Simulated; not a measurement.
Results of a calculation; reference values are marked as such.
Species: Lv. Configuration: [Rn] 5f14 6d10 7s2 7p4 (a chosen configuration; the ground configuration is not known). Code: a radial shooting solver on a logarithmic mesh with Libxc functionals. Model: scalar-relativistic Kohn-Sham, PBEsol, spin-unpolarised, spherical densities, point nucleus.

X-ray form factor f0, the Fourier transform of the density (f0(0) = 116):

| sin(theta)/lambda (1/angstrom) | f0 (electrons) |
|---|---|
| 0.05 | 114.303 |
| 0.1 | 110.035 |
| 0.15 | 104.669 |
| 0.2 | 99.131 |
| 0.25 | 93.767 |
| 0.3 | 88.683 |
| 0.4 | 79.493 |
| 0.5 | 71.651 |
| 0.6 | 65.013 |
| 0.8 | 54.493 |
| 1 | 46.600 |
| 1.25 | 39.336 |
| 1.5 | 34.038 |
| 2 | 26.287 |

Run time: the calculation behind this took 0.22 s of wall time on one thread (processor not recorded).
